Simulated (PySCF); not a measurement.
H6Al2O2, singlet, at a GFN2-xTB geometry (such geometries of metal compounds can be far from the true shape). Base run: MP2/6-31G** run with PySCF.

PySCF was given this input:
```python
from pyscf import gto, scf, mp

mol = gto.Mole()
mol.atom = '''
    Al    1.36847946    0.15965929    0.00308650
    Al   -1.36847946   -0.15965929   -0.00308650
    O    -0.14081808    1.20708910   -0.00529499
    H    -0.25165723    2.15719961   -0.00946273
    H     2.06409913    0.24681461    1.37200260
    H     2.07156492    0.23568967   -1.36267493
    O     0.14081808   -1.20708910    0.00529499
    H     0.25165723   -2.15719961    0.00946273
    H    -2.07156492   -0.23568967    1.36267493
    H    -2.06409913   -0.24681461   -1.37200260
'''
mol.basis = '6-31g**'
mol.verbose = 4
mol.build()

mf = scf.RHF(mol)
mf.kernel()

pt = mp.MP2(mf, frozen=12)
pt.kernel()
print('E(MP2) = %.10f' % pt.e_tot)
mf.analyze()
```

Each row names what was changed in the base input (with any setting that the change needs).

```tsv
change	basis functions	E (Eh)	MP2 correlation (Eh)	SCF-reference HOMO (eV)	SCF-reference HOMO-LUMO gap (eV)
base	94	-637.69515	-0.50395	-10.89	13.31
basis = STO-3G	34	-629.53025	-0.13001	-8.22	20.23
basis = 6-31G	56	-637.41912	-0.31732	-10.88	13.25
basis = 3-21G	56	___	___	___	___
basis = pcseg-0	56	-636.49955	-0.31773	-11.00	14.04
basis = 6-31G*	76	-637.64066	-0.46867	-10.90	13.32
basis = def2-SV(P)	76	-637.40345	-0.47729	-10.99	13.82
basis = 6-31+G*	92	-637.65761	-0.47671	-10.98	12.06
basis = pcseg-1	94	-637.64890	-0.51511	-11.01	12.99
basis = pc-1	94	___	___	-11.01	___
basis = 6-311G**	___	___	___	___	___
basis = def2-SVPD	___	___	___	-10.99	___
basis = 6-311++G**	146	-637.83893	-0.56166	-11.00	11.91
```

Task: Complete the blanks.

Result: 
- basis = 3-21G, E (Eh): -634.06554
- basis = 3-21G, MP2 correlation (Eh): -0.30713
- basis = 3-21G, SCF-reference HOMO (eV): -10.75
- basis = 3-21G, SCF-reference HOMO-LUMO gap (eV): 13.63
- basis = pc-1, E (Eh): -637.67769
- basis = pc-1, MP2 correlation (Eh): -0.51784
- basis = pc-1, SCF-reference HOMO-LUMO gap (eV): 13.42
- basis = 6-311G**, basis functions: 124
- basis = 6-311G**, E (Eh): -637.82855
- basis = 6-311G**, MP2 correlation (Eh): -0.55531
- basis = 6-311G**, SCF-reference HOMO (eV): -10.97
- basis = 6-311G**, SCF-reference HOMO-LUMO gap (eV): 12.64
- basis = def2-SVPD, basis functions: 142
- basis = def2-SVPD, E (Eh): -637.51532
- basis = def2-SVPD, MP2 correlation (Eh): -0.54953
- basis = def2-SVPD, SCF-reference HOMO-LUMO gap (eV): 12.37

Totals compare only among sets that treat the same electrons; sets with core potentials leave the core out.
